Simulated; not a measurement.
Values are calculated unless marked as measured or tabulated.
Problem. The francium ion Fr4+, 83 electrons, occupied as [Hg] 6p3 (the NIST ground configuration). Level of theory: Dirac Kohn-Sham, exchange-only LDA, spin-unpolarised, spherical densities, finite nucleus; open shells fill j = l - 1/2 first; Fermi nuclear charge, rms radius 5.6951 fm (a radial shooting solver on a logarithmic mesh with Libxc functionals). Some entries of the table are withheld. Estimate them.

orbital  occ.  eigenvalue (hartree)  <r> (bohr)  r(max) (bohr)
1s1/2       2                   (1)     0.01481       0.008962
2s1/2       2             -679.9925     0.06152        0.05281
2p1/2       2             -655.1753         (2)        0.03816
2p3/2       4             -548.3941         (3)        0.04647
3s1/2       2             -168.7383      0.1600         0.1487
3p1/2       2             -157.3439      0.1507            (4)
3p3/2       4             -133.1206      0.1680            (5)
3d3/2       4             -114.4596      0.1453         0.1194
3d5/2       6             -109.4069      0.1505         0.1239
4s1/2       2             -41.83379      0.3503         0.3324
4p1/2       2             -36.77414      0.3497            (6)
4p3/2       4             -30.63674      0.3853            (7)
4d3/2       4             -22.40630      0.3852         0.3509
4d5/2       6             -21.26394      0.3962         0.3608
4f5/2       6             -10.49227      0.3945         0.3117
4f7/2       8             -10.21210      0.4002         0.3161
5s1/2       2              -9.49924      0.7501         0.7046
5p1/2       2              -7.63157      0.7881         0.7303
5p3/2       4              -6.30436      0.8711         0.8040
5d3/2       4                   (8)       1.012         0.8927
5d5/2       6                   (9)       1.043         0.9190
6s1/2       2              -2.35092       1.690          1.554
6p1/2       2              -1.84027       1.887          1.713
6p3/2       1              -1.62288       2.081          1.897

Solution. 
(1) 1s1/2 eigenvalue (hartree): -3713.938
(2) 2p1/2 <r> (bohr): 0.05013
(3) 2p3/2 <r> (bohr): 0.05968
(4) 3p1/2 r(max) (bohr): 0.1380
(5) 3p3/2 r(max) (bohr): 0.1547
(6) 4p1/2 r(max) (bohr): 0.3288
(7) 4p3/2 r(max) (bohr): 0.3619
(8) 5d3/2 eigenvalue (hartree): -3.59773
(9) 5d5/2 eigenvalue (hartree): -3.41245

Cost: the calculation behind this took 0.21 s (wall time) on one thread of Arm Neoverse N1. The host was shared with other jobs, which can slow a run.
